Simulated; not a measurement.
Species: Pa+. Configuration: [Rn] 5f2 7s2. All-electron calculation, Dirac Kohn-Sham, Slater X-alpha with alpha = 0.679, spin-unpolarised, spherical densities, finite nucleus; open shells are shared between the two j in proportion to 2j + 1; Fermi nuclear charge, rms radius 5.6995 fm. Program: a radial shooting solver on a logarithmic mesh with Libxc functionals.

Unscreened Slater integrals over Kohn-Sham orbitals (cm^-1). Large and small components are both included.

integral          value
F0(5f7/2,5f7/2)  126930
F2(5f7/2,5f7/2)   61205
F4(5f7/2,5f7/2)   39235
F6(5f7/2,5f7/2)   28535
F0(5f7/2,5f5/2)  128850
F2(5f7/2,5f5/2)   62225
F4(5f7/2,5f5/2)   39922
G2(5f7/2,5f5/2)   62167
G4(5f7/2,5f5/2)   39893
G6(5f7/2,5f5/2)   29027
F0(5f7/2,7s1/2)   64474
G3(5f7/2,7s1/2)  5856.7
F0(5f7/2,6p3/2)  110770
F2(5f7/2,6p3/2)   51434
G2(5f7/2,6p3/2)   38161
G4(5f7/2,6p3/2)   27395
F0(5f5/2,5f5/2)  130840
F2(5f5/2,5f5/2)   63332
F4(5f5/2,5f5/2)   40677
F0(5f5/2,7s1/2)   64719
G3(5f5/2,7s1/2)  5472.8
F0(5f5/2,6p3/2)  111940
F2(5f5/2,6p3/2)   51443
G2(5f5/2,6p3/2)   37356
G4(5f5/2,6p3/2)   26951
F0(7s1/2,7s1/2)   52106
F0(7s1/2,6p3/2)   63080
G1(7s1/2,6p3/2)  7630.2
F0(6p3/2,6p3/2)  102720
F2(6p3/2,6p3/2)   56065

Run time: the calculation behind this took 0.18 s (wall time) on one thread (processor not recorded).
